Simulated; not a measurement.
C3H7NSe, SMILES `C=C([SeH])CN` at its PBE0-D4/def2-TZVP geometry, where that method's forces vanish. Total charge 0; spin multiplicity 1.

```xyz
12

C     0.1999   -1.5627   -1.1243
C    -0.2265   -0.7532   -0.1616
Se   -1.0201   -1.4443    1.4271
C    -0.1879    0.7432   -0.2856
N     0.4110    1.3711    0.8788
H     0.1558   -2.6417   -1.0402
H     0.6012   -1.1507   -2.0448
H    -0.7239   -0.2081    2.1686
H     0.3184    0.9817   -1.2323
H    -1.2168    1.1102   -0.3644
H     1.4043    1.1809    0.9222
H     0.2846    2.3736    0.8565
```

Task: What forces (eV/Å) does r2SCAN-D4/def2-TZVPP give on these atoms? (Estimate.)

Result: The calculation gave: 
```
C1   0.085 -0.194 -0.195
C2   0.006  0.091  0.052
Se3 -0.056 -0.073  0.118
C4  -0.099  0.014 -0.160
N5   0.027  0.080  0.217
H6  -0.005  0.021 -0.004
H7  -0.011  0.001  0.016
H8  -0.005  0.017 -0.009
H9   0.007 -0.008 -0.018
H10  0.001  0.015  0.006
H11  0.033  0.003 -0.012
H12  0.019  0.033 -0.012
```

Wall-clock times of runs on this molecule (12 atoms): PBE0-D4/def2-TZVPP single point, 4.7 s; r2SCAN-D4/def2-TZVPP single point, 7.5 s; PBE0-D4/def2-TZVP relaxation, 57 s. They ran on 4 threads of Arm Neoverse V1. The hosts were shared with other jobs. The program was a development build.
